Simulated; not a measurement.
Species: neutral berkelium. Configuration: [Rn] 5f9 7s2.

Method: scalar-relativistic Kohn-Sham, PBE, spin-polarised, spherical densities, finite nucleus; open shells are filled with parallel spins first (spin-orbit coupling, left out, can overturn this in heavy ions); Fermi nuclear charge, rms radius 5.82 fm (estimated from 0.836 A^(1/3) + 0.57 fm); hard spherical wall at 12 bohr; computed with a radial shooting solver on a logarithmic mesh with Libxc functionals.

Energy parts (eV):
| part | energy |
|---|---|
| total | -872077.15 |
| kinetic | 1048753.38 |
| electron-nucleus | -2228964.24 |
| Hartree | 322282.83 |
| exchange-correlation | -14149.11 |

Orbitals (lengths in bohr, moments of r in powers of bohr; <r^-3> diverges for s and p1/2):
| orbital | occ. | eigenvalue (eV) | <r^-3> | <1/r> | <r^2> |
|---|---|---|---|---|---|
| 1s down | 1 | -132057.9 | - | 135.3 | 0.0002247 |
| 1s up | 1 | -132057.9 | - | 135.3 | 0.0002247 |
| 2s up | 1 | -25206.67 | - | 31.93 | 0.003332 |
| 2s down | 1 | -25206.65 | - | 31.93 | 0.003332 |
| 2p up | 3 | -20540.27 | 59690 | 25.86 | 0.003069 |
| 2p down | 3 | -20540.25 | 59690 | 25.86 | 0.003069 |
| 3s up | 1 | -6471.367 | - | 11.71 | 0.02136 |
| 3s down | 1 | -6470.771 | - | 11.71 | 0.02136 |
| 3p up | 3 | -5191.627 | 14780 | 10.02 | 0.02340 |
| 3p down | 3 | -5190.997 | 14790 | 10.02 | 0.02340 |
| 3d up | 5 | -4167.874 | 1561 | 9.236 | 0.01958 |
| 3d down | 5 | -4167.379 | 1561 | 9.237 | 0.01958 |
| 4s up | 1 | -1698.240 | - | 5.128 | 0.09741 |
| 4s down | 1 | -1697.862 | - | 5.128 | 0.09743 |
| 4p up | 3 | -1280.917 | 3999 | 4.448 | 0.1153 |
| 4p down | 3 | -1280.606 | 3998 | 4.448 | 0.1153 |
| 4d up | 5 | -891.3547 | 389.0 | 4.016 | 0.1250 |
| 4d down | 5 | -891.0067 | 388.9 | 4.016 | 0.1250 |
| 4f up | 7 | -490.0289 | 88.89 | 3.677 | 0.1203 |
| 4f down | 7 | -489.4638 | 88.88 | 3.677 | 0.1202 |
| 5s up | 1 | -385.2917 | - | 2.351 | 0.4048 |
| 5s down | 1 | -383.4477 | - | 2.357 | 0.4033 |
| 5p up | 3 | -253.2445 | 999.4 | 2.010 | 0.5194 |
| 5p down | 3 | -250.8511 | 1006 | 2.016 | 0.5172 |
| 5d up | 5 | -122.4993 | 80.79 | 1.682 | 0.7087 |
| 5d down | 5 | -119.6414 | 81.47 | 1.687 | 0.7062 |
| 6s up | 1 | -55.3442 | - | 0.9989 | 1.965 |
| 6s down | 1 | -52.6795 | - | 0.9898 | 1.998 |
| 6p up | 3 | -24.5292 | 151.6 | 0.7720 | 3.171 |
| 6p down | 3 | -22.6275 | 144.0 | 0.7572 | 3.289 |
| 5f up | 7 | -4.6949 | 8.872 | 1.102 | 1.900 |
| 7s up | 1 | -4.0283 | - | 0.3172 | 17.50 |
| 7s down | 1 | -3.7693 | - | 0.3073 | 18.53 |
| 5f down | 2 | -1.9617 | 8.506 | 1.073 | 2.209 |
| 6d up | 0 | -1.0723 | 3.179 | 0.3751 | 15.47 |
| 7p up | 0 | -0.7921 | 8.052 | 0.2132 | 35.11 |
| 7p down | 0 | -0.7202 | 7.651 | 0.2088 | 36.37 |
| 6d down | 0 | -0.6312 | 2.395 | 0.3386 | 18.83 |
| 6f down | 0 | 3.0319 | 0.09120 | 0.1465 | 61.08 |
| 6f up | 0 | 3.0480 | 0.04920 | 0.1435 | 60.64 |

The highest occupied level is 5f down at -1.962 eV. The density falls to 0.001 e/bohr^3 at r = 5.12 bohr. The spin density at the nucleus is 2.41 e/bohr^3 (1s 0.07, 2s -2.39, 3s -18.33, 4s 17.55, 5s -66.54, 6s 54.95, 7s 17.08).

Cost: the calculation behind this took 0.37 s of wall time on one thread (processor not recorded).
